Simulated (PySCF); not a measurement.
These 2 structures share the formula C4H7O2P. Method used: HF/6-31G* geometry optimisation, gas phase (PySCF). Energies are electronic, without zero-point or thermal terms, for one conformer each. No frequencies were run at this level. Point groups hold within 0.08 Å.

Question: Rank from lowest to highest electronic energy at this level (kcal/mol).
A. `[CH:1]#[C:2][CH2:3][P@@:4]([CH3:5])(=[O:6])[OH:7]` with C2–C3–P4–C5 53°, C3–P4–O7–H -117°
B. `[CH3:1][C:2]#[C:3][P@@:4]([CH3:5])(=[O:6])[OH:7]` with C3–P4–O7–H -101°

Answer: B (0.0), A (6.7).

```csv
SMILES,E (Eh),E rel (kcal/mol),dipole (D),point group,"A, B, C (MHz)"
CC#C[P@@](C)(=O)O,-645.99219,0.0,3.93,C1,"4063, 1169, 1143"
C#CC[P@@](C)(=O)O,-645.98157,6.7,2.60,C1,"3810, 1499, 1451"
```

Run times: of two timed runs behind this (HF/6-31G* geometry optimisation; inputs of 14 atoms), the shorter took 9.8 s of wall time and the longer 31 s, on one thread of Arm Neoverse V1 or Intel Xeon 6975P-C. The hosts were shared with other jobs.
